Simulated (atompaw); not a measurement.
# Building the PAW (atompaw) potential for niobium (PBE, scalar-relativistic).

```
Element                 : niobium (Nb)
Generator               : atompaw 4.2.0.5
Type                    : PAW
Functional              : PBE
Relativity              : scalar-relativistic
Frozen core             : [Ar] 3d10 4s2
Valence charge          : 11
Reference configuration : 4p6 4d4 5s1 5p0
Partial waves           : 5s (bound): rc 3.00 bohr; 5s channel at 0.75 Ry: rc 3.00 bohr; 4p (bound): rc 1.55 bohr; 5p (bound, empty): rc 3.00 bohr; 4d (bound): rc 2.90 bohr; 4d channel at 0.25 Ry: rc 3.00 bohr; 4f channel at -0.15 Ry: rc 3.00 bohr; 4f channel at 0.85 Ry: rc 3.00 bohr
Local potential         : bessel scheme, radius 2.35 bohr
Core correction         : smooth core density matched at 2.10 bohr
Augmentation charge     : sinc compensation charge, radius 2.25 bohr; PAW radius 3.00 bohr; waves and projectors: custom rrkj vanderbiltortho
```

(1) Estimate the cutoffs (Ry, on a coarse ladder) from which the occupation-weighted sum of valence levels, in a spherical-Bessel basis at the reference potential, stays within 10 and 1 mRy of its value at 400 Ry.

(2) What does a ghost test show?

(3) Is the overlap operator S = 1 + Σ q|β⟩⟨β| positive definite (Bessel basis up to 400 Ry)?

(4) Which valence shell sets the plane-wave cutoff?

Answers

(1) 30 Ry and 55 Ry.

(2) No extra level below or beside the all-electron valence levels (s, p, d, f tested).

(3) Yes: its lowest eigenvalue is 0.44 (s channel).

(4) 4p: its level needs 35 Ry to come within 1 mRy, against 12 Ry for 4d.

Run time: the atompaw run behind this took 11 s on one thread (processor not recorded).
